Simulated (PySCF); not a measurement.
Unrelated species, one level of theory. Computed, not measured: TDDFT B3LYP/def2-SVPD, vertical, gas phase, core orbitals frozen in the response (PySCF). Geometries: GFN2-xTB; one conformer of each isolated species. Triplets are in the Tamm–Dancoff approximation. 'Strongest' means the level of largest summed f among the lowest 8 singlets; it needn't be the same kind of state in each.

Task: Rank by computed energy of the strongest computed level, lowest first.
A. `c1(cc(nnn1)C)OC` (C5H7N3O)
B. `[SiH3]C1C=C1` (C3H6Si)
C. `CC(=O)n1cc(C)nn1` (C5H7N3O)
D. `Cc1nnc(C=O)n1C` (C5H7N3O)
E. `CCl` (CH3Cl)
F. `CP(C)C#P` (C3H6P2)

Result: D (5.15 eV), F (5.35 eV), A (5.97 eV), C (6.22 eV), B (7.03 eV), E (9.19 eV).

| SMILES | strongest (eV) | f (strongest) | T1 (eV) | first f ≥ 0.01 (nm) | HOMO (eV) | S1 mainly |
| --- | --- | --- | --- | --- | --- | --- |
| Cc1nnc(C=O)n1C | 5.15 | 0.35 | 3.28 | 241 | -7.25 | H→L (62%) |
| CP(C)C#P | 5.35 | 0.26 | 3.02 | 299 | -6.43 | H→L (96%) |
| COc1cc(C)nnn1 | 5.97 | 0.03 | 2.49 | 235 | -6.54 | H→L (100%) |
| CC(=O)n1cc(C)nn1 | 6.22 | 0.19 | 3.73 | 250 | -7.57 | H-1→L (94%) |
| [SiH3]C1C=C1 | 7.03 | 0.09 | 3.71 | 229 | -6.72 | H→L (96%) |
| CCl | 9.19 | 0.13 | 6.53 | 158 | -8.27 | H-1/H→L (≥95%) |

H and L stand for HOMO and LUMO. A slash joins orbitals within 0.01 eV of each other, whose weights are summed (≥ marks a lower bound).

- `Cc1nnc(C=O)n1C`: Löwdin shares by element: HOMO nitrogen 76% or more, carbon 16% or more; LUMO carbon 35% or more, oxygen 25%, nitrogen 14% or more (atoms not listed hold the other 25%).
- `CP(C)C#P`: Löwdin shares by element: HOMO phosphorus 61%, carbon 29% or more; LUMO phosphorus 56%, carbon 35% or more.
- `COc1cc(C)nnn1`: Löwdin shares by element: HOMO nitrogen 85%, carbon 5% or more; LUMO nitrogen 41% or more, carbon 33% or more (atoms not listed hold the other 26%).
- `CC(=O)n1cc(C)nn1`: Löwdin shares by element: HOMO carbon 52% or more, nitrogen 27% or more (atoms not listed hold the other 21%); LUMO nitrogen 27% or more, carbon 20% or more, oxygen 20% (atoms not listed hold the other 32%).
- `[SiH3]C1C=C1`: Löwdin shares by element: HOMO carbon 72%, silicon 12% (atoms not listed hold the other 16%); LUMO carbon 77%, hydrogen 7% or more (atoms not listed hold the other 16%).
- `CCl`: Löwdin shares by element: HOMO (one of a set within 0.03 eV) chlorine 80%, carbon 13%, hydrogen 5% or more; LUMO chlorine 44%, carbon 28%, hydrogen 19% or more.

Timing: 6 timed runs behind this (TDDFT B3LYP/def2-SVPD; inputs of 5 to 16 atoms) took 1.8 s to 1.9 min of wall time each (median 46 s), on one thread of Arm Neoverse N1 or Arm Neoverse V1 (where recorded). Some hosts were shared with other jobs, which can slow a run.
